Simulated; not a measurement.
Basis sets compared for trans-RuH2(dmpe)2 (C₁₂H₃₄P₄Ru). The state is a singlet with charge 0. Geometry PBE-D4/def2-SVP. The program on 4 threads of AMD EPYC 7R13 on a shared host and a share (37 GiB) of an NVIDIA H100 80GB HBM3; times are rough, and most runs start from earlier orbitals.

Cartesian coordinates in Å:
```
C 3.0327 1.3091 1.3848
C 2.4604 -1.3299 2.3090
C 3.2494 -0.9255 -0.4333
C 2.8714 -0.3523 -1.7982
C 0.8000 -2.1093 -2.7821
C 0.7631 0.6569 -3.4842
C -2.5393 1.7752 -1.7971
C -2.8423 -1.0562 -1.9900
C -3.3560 0.2591 0.5224
C -2.7649 1.0183 1.7092
C -1.2933 -0.9750 3.1947
C -0.3814 1.7293 3.1650
P 2.1008 -0.2133 0.8729
P 1.0053 -0.4351 -2.0053
P -2.0990 0.2250 -0.8744
P -1.0071 0.4234 2.0068
Ru 0.0000 0.0002 -0.0001
H 0.2652 1.6576 -0.2217
H -0.2652 -1.6572 0.2216
H 4.0623 1.0843 1.7336
H 2.4730 1.8215 2.1913
H 3.0665 2.0002 0.5204
H 3.5499 -1.4554 2.4788
H 1.9912 -2.3133 2.1128
H 2.0063 -0.9065 3.2274
H 3.0952 -2.0259 -0.4151
H 4.3119 -0.7327 -0.1713
H 3.3844 -0.8740 -2.6346
H 3.1428 0.7236 -1.8591
H 1.3843 -2.2215 -3.7193
H 1.1140 -2.8730 -2.0445
H -0.2735 -2.2806 -2.9933
H 1.4649 0.4084 -4.3072
H -0.2742 0.5450 -3.8588
H 0.9055 1.7086 -3.1689
H -3.6016 1.7956 -2.1184
H -1.8832 1.8663 -2.6845
H -2.3237 2.6406 -1.1410
H -3.9237 -0.8806 -2.1667
H -2.6899 -2.0513 -1.5291
H -2.3181 -1.0429 -2.9667
H -3.5475 -0.8016 0.7932
H -4.3181 0.6944 0.1764
H -3.3783 0.9117 2.6296
H -2.6906 2.1034 1.4811
H -1.8448 -0.6584 4.1045
H -1.8562 -1.7679 2.6653
H -0.3163 -1.4070 3.4865
H -1.0912 1.9277 3.9947
H 0.5861 1.4048 3.5979
H -0.2073 2.6562 2.5849
```

In the def2 sets Ru takes a core potential; there is no spin–orbit coupling. Single mean-field runs in def2-SVP, def2-TZVP are fitted with def2-universal-jkfit. Another isomer (singlet) lies 0.04 eV lower at PBE0-D4/def2-TZVP; other spin states weren't run for this one.

Binding counts from free atoms (C triplet, P quartet, Ru quintet, H doublet) in the same basis, without a counterpoise term.

```tsv
level	functions	energy (Eh)	HOMO (eV)	LUMO (eV)	binding per atom (eV)	wall time
PBE-D4/def2-SVP	441	-1936.2303	-3.79	0.41	4.01	4.2 s
PBE0-D4/def2-SVP	441	-1936.4083	-5.05	1.23	3.96	4.8 s
```

(1) Estimate the rows for PBE-D4/def2-TZVP (with forces), PBE0-D4/def2-TZVP.

## Answers

(1) 
| level | functions | energy (Eh) | HOMO (eV) | LUMO (eV) | binding per atom (eV) | wall time |
| --- | --- | --- | --- | --- | --- | --- |
| PBE-D4/def2-TZVP (with forces) | 764 | -1937.2633 | -3.99 | -0.02 | 4.00 | 7.5 s |
| PBE0-D4/def2-TZVP | 764 | -1937.4209 | -5.20 | 0.76 | 3.94 | 13 s |
